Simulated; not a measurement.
All-electron atom: Md67+ in [Ar] 3d10 4s2 4p4 (the NIST ground configuration). Method: scalar-relativistic Kohn-Sham, Slater X-alpha with alpha = 0.554, spin-polarised, spherical densities, point nucleus; open shells are filled with parallel spins first (spin-orbit coupling, left out, can overturn this in heavy ions); computed with a radial shooting solver on a logarithmic mesh with Libxc functionals. Some entries of the table are withheld. Estimate them.

| orbital | occ. | eigenvalue (eV) | <r^2> (bohr^2) | <1/r> (bohr^-1) |
|---|---|---|---|---|
| 1s up | 1 | -150676.9 | 0.0001980 | 147.9 |
| 1s down | 1 | -150673.8 | 0.0001980 | 147.9 |
| 2s up | 1 | -32630.31 | 0.002917 | 34.89 |
| 2s down | 1 | -32628.34 | 0.002917 | 34.89 |
| 2p up | 3 | -26889.80 | 0.002769 | 27.27 |
| 2p down | 3 | -26887.25 | 0.002769 | 27.27 |
| 3s up | 1 | -11430.69 | 0.01828 | 12.89 |
| 3s down | 1 | -11427.94 | 0.01828 | 12.89 |
| 3p up | 3 | -9852.819 | 0.02025 | (1) |
| 3p down | 3 | -9849.750 | 0.02023 | (2) |
| 3d up | 5 | -8740.808 | 0.01677 | 9.904 |
| 3d down | 5 | -8738.018 | 0.01676 | 9.905 |
| 4s up | 1 | (3) | 0.07089 | 6.249 |
| 4s down | 1 | (4) | 0.07086 | 6.252 |
| 4p up | 3 | -4968.356 | (5) | 5.472 |
| 4p down | 1 | -4957.608 | (6) | 5.473 |

Answer. 
(1) 3p up <1/r> (bohr^-1): 10.81
(2) 3p down <1/r> (bohr^-1): 10.81
(3) 4s up eigenvalue (eV): -5554.486
(4) 4s down eigenvalue (eV): -5543.936
(5) 4p up <r^2> (bohr^2): 0.08015
(6) 4p down <r^2> (bohr^2): 0.08016

Run time: the run behind this took 0.28 s of wall time on one thread (processor not recorded).
